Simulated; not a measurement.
A relaxation, step by step

C$_{2}$H$_{9}$ClSi, closed shell, PBE0-D4/def2-TZVP. Settings:

```yaml
hamiltonian: {xc: pbe0, dispersion: d4}
relax: {f_tol: 0.005, max_steps: 200}
```

Start, a step off a saddle point along its unstable mode:

```xyz
13
angstrom
Si -0.1661 -0.8023 -0.0208
C 0.4155 0.9317 1.4501
H -0.9971 -1.8060 0.6533
H 1.2433 -1.1856 0.4353
C 0.0502 -0.4443 -1.8080
H -0.4069 0.6849 0.9197
Cl -2.2839 0.5082 -0.0787
H 0.6282 0.1946 2.2274
H 1.2885 1.1429 0.8222
H -0.0000 1.8460 1.8642
H 0.2729 0.6124 -1.9495
H -0.9039 -0.6405 -2.2894
H 0.8594 -1.0421 -2.2260
```

```csv
step,energy less the last (meV),largest force component (eV/Å)
1,2718.9,3.904
4,938.8,0.986
7,149.6,0.268
10 (rejected trial),119.5,0.733
13,12.1,0.035
16,9.6,0.072
19,4.8,0.066
22,2.0,0.017
25,1.9,0.010
28 (rejected trial),2.2,0.101
31,1.7,0.014
34,1.6,0.011
37,1.5,0.004
40,1.3,0.013
43 (rejected trial),1.1,0.091
46,0.6,0.041
49,0.0,0.002
```

Step 31, positions (Å) and forces (eV/Å):

| atom | x | y | z | Fx | Fy | Fz |
| --- | --- | --- | --- | --- | --- | --- |
| Si1 | -0.787 | -1.498 | -0.427 | -0.001 | 0.000 | 0.001 |
| C2 | 0.735 | 1.588 | 1.646 | -0.005 | -0.009 | 0.000 |
| H3 | -1.232 | -2.820 | -0.931 | 0.002 | 0.001 | 0.000 |
| H4 | 0.091 | -1.688 | 0.752 | 0.001 | -0.001 | -0.002 |
| C5 | 0.050 | -0.508 | -1.757 | 0.005 | 0.001 | 0.005 |
| H6 | -0.280 | 1.597 | 1.247 | 0.011 | 0.002 | 0.008 |
| Cl7 | -2.473 | -0.500 | 0.221 | -0.001 | 0.001 | -0.001 |
| H8 | 0.870 | 0.700 | 2.264 | -0.001 | 0.014 | -0.013 |
| H9 | 1.454 | 1.573 | 0.827 | -0.002 | -0.002 | 0.007 |
| H10 | 0.896 | 2.480 | 2.250 | -0.003 | -0.005 | -0.003 |
| H11 | 0.344 | 0.473 | -1.379 | -0.001 | -0.005 | -0.002 |
| H12 | -0.615 | -0.367 | -2.610 | -0.001 | 0.000 | -0.002 |
| H13 | 0.948 | -1.030 | -2.101 | -0.003 | 0.002 | 0.001 |

Last step (49):

Si1  (-0.822, -1.529, -0.413)
C2  (0.737, 1.629, 1.581)
H3  (-1.306, -2.816, -0.970)
H4  (0.022, -1.795, 0.777)
C5  (0.083, -0.531, -1.689)
H6  (-0.295, 1.646, 1.231)
Cl7  (-2.483, -0.489, 0.234)
H8  (0.992, 0.622, 1.911)
H9  (1.406, 1.929, 0.775)
H10  (0.848, 2.321, 2.416)
H11  (0.415, 0.421, -1.269)
H12  (-0.559, -0.327, -2.547)
H13  (0.963, -1.080, -2.038)
(Å)

Hardware: 8 CPU threads of an Arm Neoverse V2, shared host. Wall time about 75 s.
